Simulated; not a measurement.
Start from `CC(C)I` and change one element to get `CC(C)Cl`.

PBE0-D4/def2-TZVP geometries, multiplicity 1.

Elements past krypton have def2 core potentials.

```tsv
property	`CC(C)I`
HOMO energy (ωB97M-V/def2-TZVPP) / eV	-9.33
HOMO–LUMO gap (B3LYP/def2-TZVPP) / eV	5.95
LUMO energy (PBE/def2-TZVPP) / eV	-1.64
HOMO energy (PBE0/def2-TZVPP) / eV	-7.15
ideal-gas entropy at 298 K and 1 bar (rigid rotor, harmonic PBE0-D4/def2-TZVP) / J/(mol·K)	322
zero-point energy (PBE0-D4/def2-TZVP) / kJ/mol	246.1
```

(1) Give the same properties after the change, and the shifts. (An estimate is asked.)

Results:

(1) The calculation gave: 
| property | `CC(C)Cl` | shift |
| --- | --- | --- |
| HOMO energy (ωB97M-V/def2-TZVPP) / eV | -10.58 | -1.25 |
| HOMO–LUMO gap (B3LYP/def2-TZVPP) / eV | 8.61 | 2.66 |
| LUMO energy (PBE/def2-TZVPP) / eV | -0.16 | 1.48 |
| HOMO energy (PBE0/def2-TZVPP) / eV | -8.26 | -1.11 |
| ideal-gas entropy at 298 K and 1 bar (rigid rotor, harmonic PBE0-D4/def2-TZVP) / J/(mol·K) | 303 | -19 |
| zero-point energy (PBE0-D4/def2-TZVP) / kJ/mol | 248.7 | 2.6 |

With PBE0 the HOMO falls by 1.11 eV and the LUMO rises by 1.64 eV, so the gap widens by about 2.75 eV. PBE moves the HOMO by -0.84 eV and ωB97M-V by -1.25 eV.

B3LYP here is the variant with VWN-RPA as its local correlation; programs differ in this.

Spin–orbit coupling is left out; it splits and shifts lone-pair levels of the heavy atoms by tenths of an eV.

Positive LUMOs are unbound, so they and the gaps depend on the basis.

Wall times of runs on species here (11 atoms): PBE0-D4/def2-TZVPP single point (2 runs), 2.2 to 4.1 s each; B97M-V/def2-TZVPP single point (2 runs), 8 to 14 s each; wB97M-V/def2-TZVPP single point (2 runs), 9 to 16 s each; PBE0-D4/def2-TZVP relaxation (2 runs), 19 to 25 s each; PBE0-D4/def2-TZVP vibrational analysis (2 runs), 2 to 3.4 min each. They ran on 2 to 4 threads of Arm Neoverse V1 or Arm Neoverse V2. The hosts were shared with other jobs. The program was a development build.
